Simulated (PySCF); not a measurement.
Intended: H₂CdSe (SMILES [SeH][CdH]), singlet, geometry from GFN2-xTB (such geometries of metal compounds can be far from the true shape) (core potentials on Cd), TPSS/def2-SVP run with PySCF.

Input for PySCF:
```python
from pyscf import gto, scf, dft

mol = gto.M(
    atom='''
Cd   -0.639691   -0.547634   -0.567808
H    -1.413339   -0.365274   -1.993635
Se    0.908844    0.781938    0.801600
H     1.217790    0.065804    1.994033
''',
    basis='def2-svp',
    ecp={'Cd': 'def2-svp'},
    charge=0,
    spin=0,
    verbose=4,
)

mf = dft.RKS(mol)
mf.xc = ',tpss'
mf.kernel()
```

What the program printed (banner, timings and long lists left out):

```
PySCF version 2.14.0

[INPUT] verbose = 4
[INPUT] num. atoms = 4
[INPUT] num. electrons = 56
[INPUT] charge = 0
[INPUT] spin (= nelec alpha-beta = 2S) = 0
[INPUT] symmetry False subgroup None
[INPUT] Mole.unit = angstrom
[INPUT] Symbol           X                Y                Z      unit          X                Y                Z       unit  Magmom
[...]
nuclear repulsion = 173.630747949075
number of shells = 29
number of NR pGTOs = 145
number of NR cGTOs = 73
basis = def2-svp
ecp = {'Cd': 'def2-svp'}

******** <class 'pyscf.dft.rks.RKS'> ********
method = RKS
initial guess = minao
damping factor = 0
level_shift factor = 0
DIIS = <class 'pyscf.scf.diis.CDIIS'>
diis_start_cycle = 1
diis_space = 8
diis_damp = 0
SCF conv_tol = 1e-09
SCF conv_tol_grad = None
SCF max_cycles = 50
direct_scf = True
direct_scf_tol = 1e-13
XC library pyscf.dft.libxc version 7.1.2
    S. Lehtola, C. Steigemann, M. J. T. Oliveira, and M. A. L. Marques,  SoftwareX 7, 1–5 (2018)
XC functionals = ,tpss
    J. Tao, J. P. Perdew, V. N. Staroverov, and G. E. Scuseria,  Phys. Rev. Lett. 91, 146401 (2003)
    J. P. Perdew, J. Tao, V. N. Staroverov, and G. E. Scuseria,  J. Chem. Phys. 120, 6898 (2004)
radial grids:
    Treutler-Ahlrichs [JCP 102, 346 (1995); DOI:10.1063/1.469408] (M4) radial grids

becke partition: Becke, JCP 88, 2547 (1988); DOI:10.1063/1.454033
pruning grids: <function nwchem_prune>
grids dens level: 3
symmetrized grids: False
atomic radii adjust function: <function treutler_atomic_radii_adjust>
small_rho_cutoff = 0
Set gradient conv threshold to 3.16228e-05
Initial guess from minao.
tot grids = 62432
init E= -2456.34629196451
[...]
cycle= 1 E= -2464.10137880271  delta_E= -7.76  |g|=  8.5  |ddm|= 5.52
[...]
cycle= 2 E= -2406.17828184578  delta_E= 57.9  |g|= 11.8  |ddm|= 16.4
[...]
cycle= 3 E= -2455.02613176623  delta_E= -48.8  |g|= 5.06  |ddm|= 19.3
[...]
cycle= 4 E= -2427.41600054373  delta_E= 27.6  |g|= 8.83  |ddm|= 23.1
[...]
cycle= 5 E= -2465.76162853635  delta_E= -38.3  |g|=  4.4  |ddm|= 16.9
[...]
cycle= 6 E= -2456.02138496552  delta_E= 9.74  |g|= 6.55  |ddm|= 8.71
[...]
cycle= 7 E= -2470.31483669641  delta_E= -14.3  |g|= 1.52  |ddm|= 12.2
[...]
cycle= 8 E= -2470.15811205119  delta_E= 0.157  |g|=  1.7  |ddm|= 4.18
[...]
cycle= 9 E= -2470.82592361302  delta_E= -0.668  |g|= 0.704  |ddm|= 3.05
[...]
cycle= 10 E= -2470.95448840488  delta_E= -0.129  |g|= 0.421  |ddm|= 0.924
[...]
cycle= 11 E= -2470.98574254641  delta_E= -0.0313  |g|= 0.288  |ddm|= 0.802
[...]
cycle= 12 E= -2471.01103261767  delta_E= -0.0253  |g|= 0.105  |ddm|= 0.483
[...]
cycle= 13 E= -2471.01243697182  delta_E= -0.0014  |g|= 0.0469  |ddm|= 0.171
[...]
cycle= 14 E= -2471.01341719362  delta_E= -0.00098  |g|= 0.00689  |ddm|= 0.0883
[...]
cycle= 15 E= -2471.01343203445  delta_E= -1.48e-05  |g|= 0.00202  |ddm|= 0.0133
[...]
cycle= 16 E= -2471.01343312026  delta_E= -1.09e-06  |g|= 0.000767  |ddm|= 0.00459
[...]
cycle= 17 E= -2471.01343331856  delta_E= -1.98e-07  |g|= 0.000143  |ddm|= 0.00159
[...]
cycle= 18 E= -2471.01343332411  delta_E= -5.55e-09  |g|= 4.79e-05  |ddm|= 0.000261
[...]
cycle= 19 E= -2471.01343332496  delta_E= -8.56e-10  |g|= 1.11e-05  |ddm|= 0.000112
[...]
Extra cycle  E= -2471.01343332491  delta_E= 5.59e-11  |g|= 2.06e-05  |ddm|= 4.48e-05
converged SCF energy = -2471.01343332491
```

Q: Why isn't this the intended calculation, and what should change?

A: A comma was put ahead of the name, which keeps the correlation part alone. The run ends without an error, but with the wrong result: -2471.01343 Eh against -2570.05354 Eh for the correct input (99.04 Eh). Signs: functional in use ,tpss in place of tpss. Mend: 'tpss'.
```diff
 mf = dft.RKS(mol)
-mf.xc = ',tpss'
+mf.xc = 'tpss'
 mf.kernel()
```
